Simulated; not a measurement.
Starting geometry of a relaxation: [Zn(OH)]+ (intended: SMILES [OH][Zn+]), positions of Zn1 and O2 exchanged.

```xyz
3

Zn     0.3810    -0.1467     0.2789
O     -0.8622    -0.6806    -0.7252
H      0.4812     0.8273     0.4463
```
Charge +1, spin multiplicity 1.

Task: What does the optimisation end at, by Hartree-Fock/def2-TZVP, restricted as run?

Result: After 11 energy evaluations the energy has fallen by 6.33 eV and it keeps the bonding that the shown geometry already has, which is not the intended one. The end point (C∞v): minimum.

Final geometry:
```xyz
3

Zn     0.1252     0.1396     0.1091
O     -1.1396    -1.2641    -0.9924
H      1.0144     1.1245     0.8833
```

Another start of this set ends 5.29 eV lower at this level (the intended structure, SMILES [OH][Zn+]; Cs). This linear structure has bending modes that are not degenerate, as happens for one component of a Π or Δ state; one real determinant describes such a state only in part, and the triplet of the same configuration is expected lower. The multiplicity was held at 1; other spin states were not compared, and one may lie lower. Bonds are judged by distance (1.2 times the sum of covalent radii, 1.32 for bridging hydrogen, 1.5 where pieces are held stiffly; atoms across a flat four-ring of two O, N, S or halogen bridges, and doubly bridged s-block atoms, are not joined).
